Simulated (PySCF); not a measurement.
Positional isomers: butadiene amino+boryl. Gas-phase values, no solvent. One relaxed conformer stands for each flexible species; it need not be the lowest. Strings in code marks are SMILES.

Excitations are Tamm–Dancoff values on a coarser integration grid. The basis has no diffuse functions, so Rydberg states are missing or too high.

A: `B/C=C/C=C\N`
B: `B/C=C/C(=C)N`
C: `B/C(N)=C/C=C`
D: `B/C=C\C=C/N`
E: `B/C=C/C=C/N`
F: `B/C(C=C)=C\N`

Q: Order them by HOMO–LUMO gap (lowest first) at the level PySCF 2.14.0 with PBE-D3(BJ)/def2-TZVP // PBE0-D4/def2-TZVP.

A: C (2.08 eV), B (2.41 eV), D (2.49 eV), F (2.55 eV), A (2.63 eV), E (2.81 eV)
